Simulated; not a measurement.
Isolated molecules relaxed with PBE0-D4/def2-TZVP; ΔE leaves out vibrations. CCSD(T)/CBS is the MP2 limit (def2-TZVPP, def2-QZVPP) plus CCSD(T) − MP2 in def2-TZVPP, frozen cores. This one scheme is used for every species. Double bonds are as drawn, so ΔE can hold a change between cis and trans. DFT in def2-TZVPP. One conformer a species, not always the lowest.

`CC(C)C(=O)/C=C(\O)c1ccccc1` + `FC(F)F` → `O=C(/C=C(\O)c1ccccc1)C(F)(F)F` + `CCC`  (formal exchange of groups at a C–C bond)

`CC(C)C(=O)/C=C(\O)c1ccccc1`:

Z-matrix (Å, degrees):
```
C
C 1 1.526
H 1 1.093 2 110.1
H 1 1.093 2 111.4 3 -119.5
H 1 1.092 2 111.4 3 119.9
C 2 1.511 1 110.7 3 -175.6
C 2 1.525 1 111.6 3 59.6
H 2 1.093 1 108.8 3 -60.7
O 6 1.246 2 118.9 1 114.2
C 6 1.428 2 119.6 1 -65.3
H 7 1.093 2 111.5 1 58.9
H 7 1.093 2 110.0 1 -60.4
H 7 1.092 2 111.5 1 179.7
C 10 1.373 6 119.7 2 179.5
H 10 1.078 6 119.9 2 1.1
C 14 1.469 10 124.3 6 -179.5
O 14 1.312 10 120.6 6 -0.4
C 16 1.394 14 119.2 10 165.8
C 16 1.395 14 121.7 10 -14.3
H 17 1.024 14 104.7 10 0.0
C 18 1.384 16 120.4 14 -179.4
H 18 1.082 16 118.9 14 0.3
C 19 1.383 16 120.4 14 179.7
H 19 1.083 16 120.1 14 -1.7
C 21 1.387 18 120.2 16 -0.4
H 21 1.084 18 119.8 16 179.6
H 23 1.084 19 119.8 16 179.6
H 25 1.084 21 120.1 18 -179.8
```

`FC(F)F`:

Z-matrix (Å, degrees):
```
C
F 1 1.331
F 1 1.331 2 108.5
F 1 1.331 2 108.5 3 -117.7
H 1 1.093 2 110.4 3 121.1
```

`O=C(/C=C(\O)c1ccccc1)C(F)(F)F`:

```xyz
22

O    -2.327   -2.064    2.512
C    -2.078   -1.001    1.992
C    -0.963   -0.851    1.078
C    -0.481    0.227    0.419
O    -0.971    1.456    0.609
C     0.648    0.114   -0.519
C     0.788   -1.000   -1.346
C     1.849   -1.085   -2.229
C     2.784   -0.062   -2.299
C     2.654    1.050   -1.481
C     1.590    1.141   -0.599
C    -3.015    0.188    2.331
F    -4.002   -0.212    3.117
F    -3.562    0.705    1.225
F    -2.354    1.159    2.970
H    -0.433   -1.783    0.931
H    -0.636    2.044   -0.077
H     0.044   -1.787   -1.309
H     1.942   -1.950   -2.874
H     3.614   -0.131   -2.992
H     3.388    1.846   -1.522
H     1.520    1.996    0.065
```

`CCC`:

Cartesian coordinates in Å:
```
C -0.619 0.774 -0.818
C -0.271 -0.536 -0.131
C 0.819 -0.377 0.915
H 0.255 1.197 -1.323
H -0.970 1.516 -0.095
H -1.404 0.641 -1.566
H -1.169 -0.952 0.337
H 0.046 -1.269 -0.881
H 1.056 -1.328 1.399
H 0.515 0.326 1.696
H 1.740 0.008 0.468
```

```csv
level,ΔE (kcal/mol)
LDA (SPW92),23.7
ωB97X-V,18.4
```

**Question.** What does CCSD(T)/CBS give? (Estimate.)

**Answer.** The program gave: +19.4 kcal/mol. The listed levels differ from it by 4.3, -1.0 kcal/mol.

Largest T1 diagnostic among the species: 0.014.

The D4 term adds +1.6 kcal/mol with B3LYP and +1.0 kcal/mol with PBE0; it sums over pairs of atoms, weighted by their polarisabilities, and B3LYP, whose exchange is more repulsive, gets the larger term. In def2-TZVPP, CCSD(T) changes the Hartree–Fock value by +4.2 kcal/mol (the triples alone add +1.1 kcal/mol) and MP2 changes it by +6.3 kcal/mol. Leaving LDA and LC-ωPBE aside and taking each functional with its dispersion term where it has one, the values, not all of them listed here, spread over 3.5 kcal/mol, from B97M-V to PBE-QIDH. LDA lies +4.6 kcal/mol from PBE without D4.

B3LYP here is the variant with VWN-RPA as its local correlation; programs differ in this.

CCSD(T)/CBS has its own doubt, a few kJ/mol and more with outer-core shells, so smaller differences from it don't rank the levels.

Wall times of runs on species here (5 to 28 atoms): PBE0-D4/def2-TZVPP single point (4 runs), 0.65 to 8.5 s each on 2 to 11 threads, plus one NVIDIA H100 GPU for 2 of the runs; wB97X-V/def2-TZVPP single point (4 runs), 1.8 to 7.5 s each on 2 to 11 threads, plus one NVIDIA H100 GPU for 2 of the runs; B97M-V/def2-TZVPP single point (4 runs), 2.5 to 9 s each on 2 to 11 threads, plus one NVIDIA H100 GPU for 2 of the runs; PBE0-D4/def2-TZVP relaxation (4 runs), 3.8 to 54 s each on 2 to 11 threads, plus one NVIDIA H100 GPU for 2 of the runs; CCSD(T)/def2-QZVPP single point, 44 s on 4 threads; CCSD(T)/def2-TZVPP single point (4 runs), 4.3 s to 2.3 min each on 2 to 11 threads, plus one NVIDIA H100 GPU for 2 of the runs. They ran on AMD EPYC 7R13 or Arm Neoverse V2 (where recorded). Some hosts were shared, and the program was a development build.
